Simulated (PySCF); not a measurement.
These are PBE-D3(BJ)/def2-TZVP // BP86-D3(BJ)/def2-SVP (PySCF) values and carry that method's errors. All species are isolated molecules in the gas phase. One relaxed conformer stands for a flexible species; it need not be the lowest. 

Reference species: [Zn(CH3)2] (neutral, multiplicity 1).

| Property | Value |
|---|---|
| charge on the central atom (meta-Löwdin) | 1.01 e |
| LUMO | -0.54 eV |
| coordination number | 2 |

Changed species: [Zn(CH3)(N(CH3)2)] (1 of 2 CH3 replaced by N(CH3)2; the reference has 0 of 2 CH3 replaced by N(CH3)2).

Question: Give the shifts of the charge on the central atom (meta-Löwdin), LUMO and coordination number.

Answer: the charge on the central atom (meta-Löwdin) rises by 0.02 e, to 1.03 e; the LUMO falls by 0.23 eV, to -0.77 eV; the coordination number hardly moves.
